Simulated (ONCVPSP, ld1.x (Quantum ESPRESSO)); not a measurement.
Pseudopotentials across the periodic table

Generated with ld1.x 7.5 (TM, RRKJ, ultrasoft, PAW), atompaw 4.2 or ONCVPSP 4.0.1. The cutoff is in Ry: for ld1.x and atompaw files where the sum of valence levels is converged to 10 mRy in a Bessel basis, for ONCV files where the hardest occupied wave has 1 mHa per electron of residual kinetic energy. The error is the largest all-electron minus pseudo excitation energy over each file’s own four to seven test configurations (ionisations up to +4, promotions, holes and added fractions of an electron), all of which were solved. The labels leave out finer settings (local radius, basis sizes, second energies), which also bear on the numbers. Spin-polarised tests are not counted. The rows are a selection from randomly drawn settings: files with unsolved tests, undetermined cutoffs or missed reference levels are left out.

```tsv
element	potential	cutoff (Ry)	largest error (meV)	bound ghosts
Cl	ONCV, BLYP, scalar-relativistic, rc 0.75/0.65 (sp), local smoothed, core correction no, reference 2s2 2p6 3s2 3p5, qcut 14/21.2, projectors 2/2	373	-558	none
Cr	ONCV, PBEsol, scalar-relativistic, rc 1.24/2.02/1.96 (spd), local smoothed, core correction no, reference 3s2 3p6 3d5 4p1, qcut 5.4/8.8/10.7, projectors 3/2/1	103	+11	none
Cu	ONCV, PBEsol, scalar-relativistic, rc 1.35/1.05/1.35 (spd), local smoothed, core correction yes, reference 3s2 3p6 3d10 4s0.5, qcut 7.2/12.5/12.4, projectors 2/2/1	116	-11	none
Se	ONCV, PBE, scalar-relativistic, rc 0.80/0.80/0.85 (spd), local smoothed, core correction no, reference 3s2 3p6 3d10 4s1 4p5, qcut 16.7/21.2/20.1, projectors 2/2/3	308	-105	none
Pd	ONCV, BLYP, scalar-relativistic, rc 1.50/1.50/1.40 (spd), local smoothed, core correction yes, reference 4s2 4p6 4d9, qcut 7.7/8.3/6.4, projectors 2/2/2	161	+1.3	none
Fr	ONCV, PBEsol, scalar-relativistic, rc 3.30/2.10/2.50/3.60 (spdf), local smoothed, core correction no, reference 6s2 6p6 7s1, qcut 3.8/3.4/4/3.5, projectors 2/2/2/1	45	-272	none
```

Fill in the row for Md: ONCV, PBE, scalar-relativistic, rc 1.85/2.25/1.85/1.25 (spdf), local smoothed, core correction yes, reference 5f13 6s2 6p6 7s1, qcut 7.6/6.7/4.8/15.5, projectors 2/3/2/1.

cutoff 160 Ry, largest error +53 meV, bound ghosts: none.

Fill in the row for Pb: TM, LDA (PZ), scalar-relativistic, rc 2.10/2.30/2.55 (spd), local s, core correction yes, reference 6s2 6p0.

cutoff 25 Ry, largest error -198 meV, bound ghosts: none.

Fill in the row for Pr: ONCV, PBEsol, scalar-relativistic, rc 3.80/4.00/4.00 (spd), local smoothed, core correction yes, reference 5d1.5 6s1.5, qcut 1.5/1.9/4, projectors 2/2/1.

cutoff 10 Ry, largest error -76 meV, bound ghosts: none.

Run times: 9 timed runs behind this needed 3.1 to 6.5 s of wall time each (median 4.4 s), on one thread (processor not recorded).
